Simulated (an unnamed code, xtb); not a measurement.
Final energies of [BHN]−, multiplicity 1 in kcal/mol relative to the start "bond B1-H3 stretched by 0.5 A", each level at its own relaxed geometry (xtb for GFN2-xTB, else the unnamed code in def2-TZVPD; correlated levels with the program's default frozen cores; the unnamed code runs restricted). An optimiser finds the nearest stationary point, so a lower structure may exist.

The structure taken as zero, at frozen-core CCSD(T)/def2-TZVPD:

```xyz
3

B     -0.0288     0.0001    -0.0003
N      1.2498    -0.0032     0.0127
H     -1.2209     0.0031    -0.0123
```
Charge -1, spin multiplicity 1.

```
start                                                           ends at CCSD(T) as  GFN2-xTB   HF  r2SCAN0   MP2  CCSD(T)
--------------------------------  ------------------------------------------------  --------  ---  -------  ----  -------
bond B1-H3 stretched by 0.5 A                                     same bonds (C∞v)       0.0  0.0      0.0   0.0      0.0
positions of B1 and N2 exchanged  lost B–H; formed N–H (bonds: 1 B–N, 1 H–N) (C∞v)      62.2  1.9      6.4  12.4      9.1
```
